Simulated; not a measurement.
Reaction (ligand exchange at the Si–C bond): `C[SiH]1[SiH2]S1` + NH₃ → `N[SiH]1[SiH2]S1` + CH₄

Gas-phase electronic energies from the program, PBE0-D4/def2-TZVP geometries. CCSD(T)/CBS is the MP2 limit (def2-TZVPP, def2-QZVPP) plus CCSD(T) − MP2 in def2-TZVPP, frozen cores. This one scheme is used for every species. Functionals use def2-TZVPP. Each species was taken in one conformer, which may not be the lowest.

`C[SiH]1[SiH2]S1`:

```xyz
10

C     0.218   -1.719    0.143
Si    0.680    0.084    0.077
Si   -0.806    1.767    0.022
S     0.232    1.125   -1.755
H    -0.801   -1.867   -0.216
H     0.289   -2.090    1.169
H     0.896   -2.306   -0.481
H     2.057    0.329    0.576
H    -0.495    3.148    0.463
H    -2.270    1.529    0.001
```

NH₃:

Z-matrix (Å, degrees):
```
N
H 1 1.013
H 1 1.013 2 107.1
H 1 1.013 2 107.1 3 -114.5
```

`N[SiH]1[SiH2]S1`:

Z-matrix (Å, degrees):
```
Si
Si 1 2.241
S 1 2.160 2 58.7
N 1 1.704 2 124.4 3 109.3
H 1 1.479 2 123.4 3 -98.7
H 2 1.484 1 124.4 3 101.1
H 2 1.485 1 121.9 3 -101.2
H 4 1.007 1 121.2 2 -22.2
H 4 1.008 1 119.9 2 -170.1
```

CH₄:

Cartesian coordinates in Å:
```
C 0.000 0.000 0.000
H -0.738 -0.714 -0.365
H -0.322 1.012 -0.243
H 0.962 -0.199 -0.472
H 0.099 -0.100 1.081
```

```
        level  ΔE (kcal/mol)
      BLYP-D4          -13.9
       B2PLYP          -14.1
       r2SCAN          -13.6
      LC-ωPBE          -13.2
  HF/def2-SVP          -14.9
 MP2/def2-SVP          -13.7
CCSD/def2-SVP          -13.3
HF/def2-TZVPP          -15.4
```

(1) What does CCSD(T)/CBS give? (An estimate is asked.)

(2) What do rigid-rotor, harmonic-oscillator terms from PBE0-D4/def2-TZVP frequencies (298.15 K, 1 bar) make of the CCSD(T)/CBS value? (An estimate is asked.)

Largest T1 diagnostic among the species: 0.013.

## Answers

(1) The calculation gave: -13.1 kcal/mol. The listed levels differ from it by -0.8, -1.0, -0.5, -0.1, -1.8, -0.6, -0.2, -2.3 kcal/mol.

(2) The calculation gave: ΔZPE = -0.2 kcal/mol, ΔH = -13.3 kcal/mol, ΔS = -9 J/(mol·K), ΔG = -12.6 kcal/mol.

Leaving LDA and LC-ωPBE aside and taking each functional with its dispersion term where it has one, the values, not all of them listed here, spread over 2.4 kcal/mol, from BHLYP-D4 to revPBE-D4. In def2-TZVPP, CCSD(T) changes the Hartree–Fock value by +2.4 kcal/mol (the triples alone add +0.2 kcal/mol) and MP2 changes it by +2.0 kcal/mol.

CCSD(T)/CBS has its own doubt, a few kJ/mol and more with outer-core shells, so smaller differences from it don't rank the levels.

Wall times of runs on species here (4 to 10 atoms): revPBE-D4/def2-TZVPP single point (4 runs), 0.25 to 3.6 s each; CCSD(T)/def2-SVP single point (4 runs), 0.2 to 4 s each; PBE-D4/def2-TZVPP single point (4 runs), 0.3 to 4.4 s each; CCSD(T)/def2-QZVPP single point (2 runs), 4.8 to 10 s each; MP2/def2-QZVPP single point (2 runs), 23 to 36 s each; PBE0-D4/def2-TZVP vibrational analysis (4 runs), 1.7 s to 3.4 min each. They ran on 2 threads of various AMD EPYC and Arm Neoverse processors (where recorded). Some hosts were shared, and the program was a development build.
